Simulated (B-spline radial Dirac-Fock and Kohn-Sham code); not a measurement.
Ionisation of each subshell: Ra²⁹⁺

System: Ra²⁹⁺, configuration [Kr] 4d10 4f13; nuclear rms radius 5.7211 fm (A = 226).

Input file task.json (cfg lists n, l and occupation; rrms is the nuclear radius in fm):

```json
{"items": [{
  "Z": 88,
  "q": 29,
  "cfg": [[1, 0, 2], [2, 0, 2], [2, 1, 6], [3, 0, 2], [3, 1, 6], [3, 2, 10], [4, 0, 2], [4, 1, 6], [4, 2, 10], [4, 3, 13]],
  "A": 226,
  "rrms": 5.7211,
  "do": ["binding"]
}]}
```

Launch: `python xray_run.py task.json out`

Level of theory: Dirac-Fock energy differences between relaxed states, corrected for Breit and QED terms; a radial finite-basis atomic code. The model has no electron correlation. Energies are counted from the vacuum level.

All terms are in eV, carry their sign (relaxation lowers the binding energy) and add up to the binding energy; ⟨r⟩ is the mean radius of the orbital in the initial state.

```
subshell  −ε (Koopmans)  relaxation    Breit  self-energy  vacuum polarisation  binding energy  ⟨r⟩ (bohr)
      1s       105508.8      -83.97  -410.66      -285.82                66.99        104795.3       0.015
      2s        20236.4      -44.70   -50.05       -45.44                10.18         20106.4       0.060
   2p1/2        19490.1      -49.99   -82.69        -3.10                 1.00         19355.3       0.049
   2p3/2        16408.0      -44.92   -45.81        -4.12                -0.30         16312.9       0.059
      3s         5710.9      -19.99   -10.06       -10.73                 2.37          5672.5       0.157
   3p1/2         5374.1      -21.34   -16.83        -1.04                 0.26          5335.2       0.148
   3p3/2         4662.3      -18.73    -8.81        -1.13                -0.08          4633.6       0.165
   3d3/2         4126.4      -21.92    -7.66         0.63                -0.10          4097.3       0.143
   3d5/2         3979.7      -21.02    -5.16         0.25                -0.09          3953.7       0.148
      4s         2029.2       -4.44    -2.61        -2.91                 0.64          2019.9       0.340
   4p1/2         1878.4       -4.56    -4.25        -0.27                 0.07          1869.3       0.339
   4p3/2         1689.6       -3.58    -2.09        -0.30                -0.02          1683.6       0.370
   4d3/2         1445.9       -3.83    -1.60         0.14                -0.02          1440.6       0.367
   4d5/2         1409.8       -3.52    -0.99         0.05                -0.02          1405.3       0.376
      4f         1088.3       -4.04    -0.22         0.10                -0.01          1084.1       0.367
```

For the deepest level, K (1s), the Breit terms make up -0.392 % of the binding energy, QED -0.209 % and orbital relaxation -0.080 %.

Spin-orbit splittings: 2p 3042.4 eV, 3p 701.6 eV, 3d 143.6 eV, 4p 185.8 eV, 4d 35.22 eV.

Going to the tabulated ground configuration of the next ion removes an electron from N6,7 (4f), computed at 1084.1 eV. NIST lists 1040 ± 50 eV as the ionisation energy of this species (theoretical), -44.09 eV from the computed value, within the stated uncertainty.
